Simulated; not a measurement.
Rh3+, 42 electrons, occupied as [Kr] 4d6 (the NIST ground configuration). Method: Dirac Kohn-Sham, HCTH/407, spin-unpolarised, spherical densities, finite nucleus; open shells fill j = l - 1/2 first; Fermi nuclear charge, rms radius 4.4945 fm; computed with a radial shooting solver on a logarithmic mesh with Libxc functionals.

Spin-orbit splittings of the eigenvalues, e(l+1/2) - e(l-1/2), with zeta = 2 splitting/(2l+1) and mean radii in bohr:

\begin{tabular}{lrrrrr}
shell & occ. & splitting (eV) & zeta (eV) & <r> j=l-1/2 & <r> j=l+1/2 \\ \hline
2p & 6 & 144.6 & 96.42 & 0.1203 & 0.1251 \\
3p & 6 & 24.97 & 16.64 & 0.3825 & 0.3932 \\
3d & 10 & 4.944 & 1.978 & 0.3672 & 0.3707 \\
4p & 6 & 4.027 & 2.685 & 1.042 & 1.070 \\
4d & 6 & 0.4996 & 0.1999 & 1.350 & 1.362 \\
5p & 0 & 0.5240 & 0.3493 & 2.818 & 2.874 \\
\end{tabular}

The run behind this took 0.2 s on one thread (processor not recorded).
